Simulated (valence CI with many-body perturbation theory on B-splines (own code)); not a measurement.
# Energy levels of Pa X

Computed by relativistic CI+MBPT: four valence electrons over a frozen Dirac-Fock core [Xe] 4f14 5d10, a basis of 7 s, 7 p, 7 d, 7 f, 4 g, 2 h functions for each j, with the one-electron correlation potential Σ1 (screened to all orders), the two-electron term Σ2, the three-electron term Σ3, Breit, model QED; selected single and double excitations, second order for the rest, scaled by the run's own slope (own B-spline code, finite nucleus).

No measured spectrum was set against this ion. As an estimate, levels hold to about 250 cm⁻¹ or 0.2 % of their energy and the worst to 1 %, as in measured heavy ions of charge 2 to 7; those with d or f electrons hold less well. Among the levels kept, up to 350 cm⁻¹ of a level comes from second order outside the variational space, and about a tenth of that is noise between levels of different J, which matters for small intervals. Excitations out of the core, of the other parity, are not computed and may begin above about 64.2 eV (a cautious bound); beyond it only levels of the ground parity were kept, without lifetimes.

Levels 136 to 168 of 168, with energies above the lowest level, (6s^2 6p1/2^2) J=0. "Leading %" is the weight of the configuration and term that name the level; weights of strongly mixed levels are sums over their largest components and can fall short. In the jj column 3d3/2^4 stands for four electrons in 3d with j = 3/2. Lifetimes count E1, E2, E3, M1 and M2 decay at the calculated energies, and are blank where another channel may lead or the interval is too uncertain; long ones can be off by a factor of two.

```
No.  Configuration  Term  J  E (cm⁻¹)  Leading %                   Leading jj      g  Lifetime
136        5f6s²6d   ¹H°  5    502350         25  5f5/2 5f7/2 6s 6p1/2 (27 %)  1.040    102 ps
137        6s6p²6d    ³F  2    503570         18      6s 6p1/2^2 6d5/2 (65 %)  1.130   73.0 ps
138        5f6s6p²   ³D°  1    504660         17      5f5/2 6s^2 6d3/2 (24 %)  1.139   38.9 ps
139        5f²6s6p   ³G°  3    505070         18  5f5/2 5f7/2 6s 6p1/2 (41 %)  1.137    349 ps
140        5f²6s6p   ¹D°  2    505500         11      5f7/2 6s 6p3/2^2 (33 %)  1.178    328 ps
141        5f²6s6p   ³H°  5    505590         26      5f7/2^2 6s 6p1/2 (57 %)  1.077    305 ps
142        5f6s²6d   ³D°  3    506050         13  5f5/2 5f7/2 6s 6p1/2 (42 %)  1.205   86.5 ps
143        5f6s²6d   ³G°  4    507090         29  5f5/2 5f7/2 6s 6p1/2 (36 %)  1.020   36.2 ps
144        5f²6s6p   ³H°  6    507200         37  5f5/2 5f7/2 6s 6p1/2 (56 %)  1.080    366 ps
145        5f²6s6p   ³F°  2    507330         13  5f5/2 5f7/2 6s 6p1/2 (31 %)  1.051    113 ps
146        6s²6p7p    ³P  0    508670         71      6s^2 6p1/2 7p1/2 (97 %)          89.0 ps
147        5f²6s6p   ³G°  5    508900         38      5f7/2^2 6s 6p1/2 (56 %)  1.120    161 ps
148        5f²6s6p   ³P°  2    509200         14      5f7/2^2 6s 6p1/2 (33 %)  1.347    140 ps
149        5f²6s6p   ³I°  7    509450         40  5f5/2 5f7/2 6s 6p1/2 (60 %)  1.079   1.52 ns
150        5f²6s6p   ³D°  1    509540         36      5f7/2^2 6s 6p1/2 (25 %)  0.967    163 ps
151        5f6s²6d   ¹F°  3    511080         16      5f7/2 6s^2 6d3/2 (27 %)  1.069   37.5 ps
152        5f²6s6p   ³G°  4    511910         34      5f7/2^2 6s 6p1/2 (69 %)  1.070    331 ps
153        5f6s²6d   ³D°  2    512710         16      5f7/2 6s^2 6d3/2 (32 %)  1.208   29.9 ps
154        5f6s²6d   ¹P°  1    512970         18      5f7/2 6s 6p3/2^2 (42 %)  0.814   41.7 ps
155        5f²6s6p   ³P°  0    513860         47  5f5/2 5f7/2 6s 6p1/2 (72 %)           658 ps
156        5f²6s6p   ³I°  5    513910         34  5f5/2 5f7/2 6s 6p1/2 (40 %)  0.998   71.4 ps
157        5f²6s6p   ³D°  3    514010         26      5f7/2^2 6s 6p1/2 (44 %)  1.179    138 ps
158        5f²6s6p   ³K°  6    514790         27      5f7/2^2 6s 6p1/2 (55 %)  1.037    170 ps
159        5f6s²6d   ³F°  3    516360         10      5f5/2 6s^2 6d5/2 (34 %)  1.103   42.7 ps
160            6p⁴    ³P  2    528050         37       6p1/2^2 6p3/2^2 (53 %)  1.138          
161            6p⁴    ¹S  0    535560         43       6p1/2^2 6p3/2^2 (75 %)                 
162        6s²6p7p    ³P  1    537900         48      6s^2 6p1/2 7p3/2 (96 %)  1.474          
163        6s²6p7p    ³D  2    539860         53      6s^2 6p1/2 7p3/2 (95 %)  1.168          
164        6s6p²6d    ⁵D  1    554670         54  6s 6p1/2 6p3/2 6d3/2 (94 %)  1.222          
165        6s6p²6d    ⁵F  2    555430         41  6s 6p1/2 6p3/2 6d3/2 (87 %)  1.162          
166        6s6p²6d    ⁵D  0    555610         84  6s 6p1/2 6p3/2 6d3/2 (90 %)                 
167        6s6p²6d    ⁵F  3    556730         48  6s 6p1/2 6p3/2 6d3/2 (82 %)  1.184          
168        6s6p²6d    ⁵F  4    564370         64  6s 6p1/2 6p3/2 6d5/2 (57 %)  1.294
```

Where two levels of one J and parity lie close, their mixing, g and order are uncertain.

Run time: the calculation behind this took 5.3 min of wall time on one thread of Intel Xeon at 2.3 GHz. The host was shared with other jobs.
